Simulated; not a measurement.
No2+, 100 electrons, occupied as [Rn] 5f14 (the NIST ground configuration).

Method: scalar-relativistic Kohn-Sham, LDA (Slater exchange, Perdew-Wang correlation), spin-unpolarised, spherical densities, point nucleus; computed with a radial shooting solver on a logarithmic mesh with Libxc functionals.

Energy parts (eV):
| part | energy |
|---|---|
| total | -995232.65 |
| kinetic | 1238245.96 |
| electron-nucleus | -2581810.02 |
| Hartree | 363421.10 |
| exchange-correlation | -15089.69 |

Orbitals (lengths in bohr, moments of r in powers of bohr; <r^-3> diverges for s and p1/2; r(max) is where P^2 peaks):
orbital  occ.  eigenvalue (eV)  <r^-3>    r(max)
1s          2        -150380.9       -  0.006602
2s          2        -29309.79       -   0.04074
2p          6        -23263.81   74790   0.03614
3s          2        -7641.465       -    0.1164
3p          6        -6004.327   18910    0.1222
3d         10        -4822.221    1885    0.1004
4s          2        -2065.906       -    0.2581
4p          6        -1534.547    5248    0.2817
4d         10        -1084.366   486.0    0.2841
4f         14        -634.5966   112.7    0.2419
5s          2        -489.3406       -    0.5224
5p          6        -317.5162    1387    0.5882
5d         10        -161.7466   108.1    0.6545
5f         14         -21.2050   13.21    0.7856
6s          2         -79.6869       -     1.093
6p          6         -41.1249   198.0     1.351
6d          0         -13.1366   5.746     2.069
7s          0         -16.2772       -     2.752

The highest occupied level is 5f at -21.205 eV. For comparison, the ionisation energy in NIST's Atomic Spectra Database is 25.8 eV (semi-empirical). In exact Kohn-Sham theory the highest level is minus the ionisation energy, but local and semilocal functionals leave it too shallow, through self-interaction and a potential that decays too fast; potentials with the right tail come closer. The density falls to 0.001 e/bohr^3 at r = 3.43 bohr. Summed over all electrons, <r^2> = 51.24 bohr^2, which gives a Langevin (diamagnetic) susceptibility term of -40.6 x 10^-6 cm^3/mol.

Beside tabulated values, note that scalar-relativistic runs lack spin-orbit coupling.

Run time: the calculation behind this needed 0.27 s of wall time on one thread (processor not recorded).
